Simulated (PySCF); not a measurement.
Ga(Me)3(PH3) (C3H12GaP), SMILES P.[CH3][Ga]([CH3])[CH3] (of its parts, which are bonded in the computed structure), neutral, multiplicity 1. Atoms are numbered in the order given.

```xyz
17

Ga     0.0000     0.0000     0.5761
C     -0.9121     1.7669     0.8069
H     -0.3339     2.5967     0.3687
H     -1.0225     1.9811     1.8843
H     -1.9236     1.7762     0.3691
C      1.9862    -0.0935     0.8069
H      2.2269    -0.1051     1.8843
H      2.5000     0.7778     0.3691
H      2.4158    -1.0092     0.3687
C     -1.0741    -1.6734     0.8069
H     -1.2045    -1.8760     1.8843
H     -0.5764    -2.5540     0.3691
H     -2.0819    -1.5876     0.3687
P      0.0000     0.0000    -2.1173
H     -1.2292     0.0503    -2.8293
H      0.5710    -1.0897    -2.8293
H      0.6582     1.0394    -2.8293
```
Charge 0, spin multiplicity 1.

Coordinates come from a B3LYP-D3(BJ)/def2-SVP optimisation. The isomer is the one that the SMILES or the coordinates give; other isomers of the formula were not compared.

Level of theory: B3LYP-D3(BJ)/def2-SVP (PySCF).

Frequencies are harmonic and unscaled.

Modes within 1.5 cm⁻¹ of each other (mostly degenerate sets) share a row, with their intensities summed.

```
mode   ν (cm⁻¹)  IR (km/mol)  moving atoms (share of kinetic energy)
-----  --------  -----------  --------------------------------------
1–3          64          1.2                                  H 95 %
4           105          0.0                                 H 100 %
5–6         108          0.1                                  H 92 %
7           137          7.7                         P 63 %, Ga 29 %
8–9         144          4.6                 C 48 %, H 40 %, Ga 11 %
10          149          9.6                 C 42 %, H 32 %, Ga 20 %
11–12       281          5.4                          H 78 %, P 17 %
13          505          7.6                          C 79 %, H 21 %
14–15       552         74.2                 C 59 %, Ga 22 %, H 20 %
16          639          0.0                          H 86 %, C 14 %
17–18       652         13.5                          H 82 %, C 16 %
19          733        162.8                          H 75 %, C 21 %
20–21       760        113.8                          H 76 %, C 22 %
22         1001         76.7                                  H 92 %
23–24      1122         18.4                                  H 98 %
25–26      1213         22.0                          H 80 %, C 20 %
27         1218          0.1                          H 82 %, C 18 %
28         1432          0.0                                  H 95 %
29–30      1434          1.9                                  H 95 %
31–32      1441          1.2                                  H 96 %
33         1446          1.1                                  H 95 %
34         2422         41.8                                  H 98 %
35–36      2444         61.2                                  H 97 %
37–39      3015         48.9                                  H 97 %
40–42      3097         44.7                           H 91 %, C 9 %
43–45      3112         57.5                           H 91 %, C 9 %
```
